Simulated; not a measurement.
**Match the barriers**

Saddle point of CH6ClMgN, singlet (CH₅N ([CH3][NH2]) + MgHCl ([MgH][Cl]) → CH₄ClMgN ([CH3][NH][Mg][Cl]) + H₂; bonds formed: H2–H4; dative contacts that become bonds: Mg1–N5; bonds broken: Mg1–H2, H4–N5), PBE0-D4/def2-TZVP structure:

```
atom    x (Å)    y (Å)    z (Å)
 Mg1  -0.8546  -0.2545  -1.4393
  H2   1.0696  -0.3714  -1.7520
 Cl3  -2.5495  -0.9459  -2.6413
  H4   0.9125   0.1317  -0.9626
  N5   0.0205   0.6341   0.1018
  C6   0.2856  -0.0512   1.3563
  H7   0.0166   1.6368   0.2447
  H8   0.5139  -1.1066   1.1594
  H9   1.1506   0.3638   1.8851
 H10  -0.5652  -0.0367   2.0479
```

Basis: def2-TZVPP, with def2-QZVPP for the basis limit; cores frozen in the correlated methods. The outer core shell of Li, Na, Mg and K is correlated. The def2 sets are not built for correlating such inner shells, so the correlated values are less sure here. B3LYP uses VWN-RPA correlation. Extrapolation: Hartree–Fock as exp(−7.88 √X), correlation as X^−2.97. Four methods, as single points on the PBE0-D4 structures, gave these electronic barriers from the start structure: 108.6, 121.3, 129.3, 176.2 kJ/mol.

(1) The methods were, in alphabetical order, B3LYP-D4, BLYP-D4, CCSD(T), HF. Which gave which? (A judgement: the text doesn't fix the answer.)

The T1 diagnostic stays at or below 0.010.

Answers

(1) By the calculation: BLYP-D4 108.6; B3LYP-D4 121.3; CCSD(T) 129.3; HF 176.2 kJ/mol. For comparison, CCSD(T) at an estimated basis limit (MP2 extrapolated from triple and quadruple zeta, plus CCSD(T) − MP2 in triple zeta) gives 123.4 kJ/mol.

Labels in which every atom is bracketed show which atoms are joined, not bond orders.

For scale, one of the runs: CCSD(T)/def2-TZVPP, 220 basis functions, launched by `dft run in.yaml --threads 4 --pin off --events-out ev --progress --plain --max-ram 9574MiB`. Hardware: 4 CPU threads of a Oxide Virtual Turin-like, shared host. Wall time 61 s; peak host memory 3.7 GiB.
